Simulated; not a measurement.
Ga(F)(Cl)2(OH2) (Cl2FGaH2O), SMILES O.[F][Ga]([Cl])[Cl] (of its parts, which are bonded in the computed structure), neutral, multiplicity 1.

Geometry: B3LYP-D3(BJ)/def2-SVP. The structure was generated by enumeration; whether it is a known compound was not checked.

Two levels are set side by side: PBE/def2-SVPD and CAM-B3LYP/def2-SVPD. Energy differences of separate SCF runs at the same geometry; the states with an electron removed or added have multiplicity 2 and 2. Differences are taken from unrounded values.

| quantity | CAM-B3LYP | PBE | PBE minus CAM-B3LYP |
|---|---|---|---|
| vertical ionisation energy (eV) | 11.63 | 10.84 | -0.79 |
| vertical singlet–triplet gap (eV) | 6.50 | 5.60 | -0.90 |
